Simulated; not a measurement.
C3H8N, charge -1, singlet, geometry from GFN2-xTB (a state made from the parent by changing its charge) (a gas-phase anion, which may not be bound at this level); the program with MP2/STO-3G.

The input:
Input:
```yaml
crystal:
  periodic: [false, false, false]
  atoms:
    - {symbol: C, position_ang: [1.49656741, 0.65737839, 0.26214339]}
    - {symbol: C, position_ang: [0.61023870, -0.58556102, -0.14877803]}
    - {symbol: N, position_ang: [-0.64451027, -0.33232334, -0.69933552]}
    - {symbol: C, position_ang: [-1.56765804, 0.11016629, 0.25612511]}
    - {symbol: H, position_ang: [2.47787477, 0.33959741, 0.62663103]}
    - {symbol: H, position_ang: [1.62968732, 1.30947445, -0.59978361]}
    - {symbol: H, position_ang: [0.99771043, 1.22067626, 1.04843187]}
    - {symbol: H, position_ang: [1.20936784, -1.15145308, -0.88689697]}
    - {symbol: H, position_ang: [0.58127136, -1.22689797, 0.80281889]}
    - {symbol: H, position_ang: [-1.41794612, 1.16460312, 0.67191495]}
    - {symbol: H, position_ang: [-1.62321626, -0.53509755, 1.19684204]}
    - {symbol: H, position_ang: [-2.57806597, 0.11345894, -0.18155247]}
basis:
  gaussian:
    orbitals: STO-3G
total_charge: -1
magnetization: {spin_polarized: false}
correlation: {method: mp2}
```

### Question
Predict the main parts of the log of this run.

### Answer

```
Functional definition: HF
396 factors; integrals over basis functions are off by at most 3.7e-5 eV
mean field evaluation 1: about -4632.8394 eV, gradient 2.9e1 eV
mean field evaluation 2: about -4633.1377 eV, gradient 2.9e1 eV
mean field evaluation 4: about -4635.7274 eV, gradient 1.8e0 eV
mean field evaluation 8: about -4635.7428 eV, gradient 4.2e-2 eV
mean field -4635.74277976 eV, -170.3604049367 hartree, gradient 1.0e-6 eV, S^2 0.000000; 0 other end points of the search recorded, 0 dependent functions left out
4 core orbitals not correlated
reference -4635.74277976 eV, -170.3604049367 hartree; 13, 13 occupied and 11, 11 virtual orbitals, 396 factors
second order -5.36317187 eV of doubles, -0.00000000 eV of singles
Total energy: -4641.10595162 eV, -170.5574978675 hartree
```
